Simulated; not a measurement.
# C3H2MgO: structure from calculated spectroscopic constants

These gas-phase data were calculated for one isomer of C3H2MgO at PBE0-D3(BJ)/pcseg-1 (harmonic, unscaled wavenumbers; equilibrium rotational constants with average atomic masses):

- rotational constants: 52.58, 1.319, 1.287 GHz
- all wavenumbers above 1500 cm⁻¹: 2971, 2224, 1794, 1637
- dipole moment: 3.44 D (PBE0/def2-TZVPD)

Candidates:

(1) `O=[C]1C=[CH][Mg]1`, a singlet
(2) `O=CC#[C][MgH]`, a singlet

Problem. Which candidate do the data belong to?

Solution. Candidate (2). The band at 2224 cm⁻¹ lies where the C≡C stretch is expected; (1) has no mode between 2050 and 2400 cm⁻¹.

The same quantities for all candidates:

```
     rotational constants (GHz)  wavenumbers above 1500 cm⁻¹  dipole (D)  E above the lowest, PBE0-D3(BJ)/pcseg-1 (kcal/mol)
(1)         7.688, 3.819, 2.551       3228, 3127, 1849, 1537        4.34                                                 0.0
(2)         52.58, 1.319, 1.287       2971, 2224, 1794, 1637        3.44                                                 5.7
```

Harmonic stretches to hydrogen usually lie a few per cent above observed fundamentals. Programs: an electronic-structure code.

Timing: 6 timed runs behind this (inputs of 7 atoms) took 6.9 to 62 s of wall time each (median 15 s), on one thread of Intel Xeon Platinum 8488C (Sapphire Rapids). Launch command: `dft run input.yaml --threads 1 --pin off --max-ram 2610MiB --events-out events.jsonl --progress --plain --runs-dir runs`. The hosts were shared, and the program was a development build.
